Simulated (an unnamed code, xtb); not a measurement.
One start relaxed at several levels (xtb for GFN2-xTB, else the unnamed code in def2-TZVP; correlated levels with the program's default frozen cores; the unnamed code runs restricted): PH5, start shape: square pyramidal.

```xyz
6

P     -0.0121    -0.0257    -0.0271
H      0.4203     0.8909     0.9378
H     -0.1743     0.7907    -1.1520
H     -1.4018     0.0195     0.1308
H     -0.0298    -1.2233     0.6966
H      1.1978    -0.4521    -0.5862
```
Charge 0, spin multiplicity 1.

The start has about C4v symmetry, which a relaxation tends to keep; saddle points are then followed down their imaginary modes, and whether a run stops on one can hang on numerical noise. Bonds are judged by distance (1.2 times the sum of covalent radii, 1.32 for bridging hydrogen, 1.5 where pieces are held stiffly; atoms across a flat four-ring of two O, N, S or halogen bridges, and doubly bridged s-block atoms, are not joined).

```tsv
level	first stationary point	lowering from it (kcal/mol)	final structure	point group	P–H bonds (Å)	lowest mode (cm⁻¹)	rough cost (core-s, shared machine)
GFN2-xTB	first-order saddle, 289i cm⁻¹	1.5	same bonds, trigonal bipyramidal	D3h	1.383 to 1.487	516	-
HF	first-order saddle, 506i cm⁻¹	3.2	same bonds, trigonal bipyramidal	D3h	1.407 to 1.468	660	10
r2SCAN0	first-order saddle, 311i cm⁻¹	1.7	same bonds, trigonal bipyramidal	D3h	1.420 to 1.475	520	30
MP2	first-order saddle, 379i cm⁻¹	2.1	same bonds, trigonal bipyramidal	D3h	1.416 to 1.469	565	40
CCSD(T)	(withheld)	(withheld)	same bonds, trigonal bipyramidal	D3h	(withheld)	(withheld)	300
```

### Question
Estimate the withheld CCSD(T) entries.

### Answer

- CCSD(T), first stationary point: first-order saddle, 330i cm⁻¹
- CCSD(T), lowering from it (kcal/mol): 1.8
- CCSD(T), P–H bonds (Å): 1.422 to 1.474
- CCSD(T), lowest mode (cm⁻¹): 535
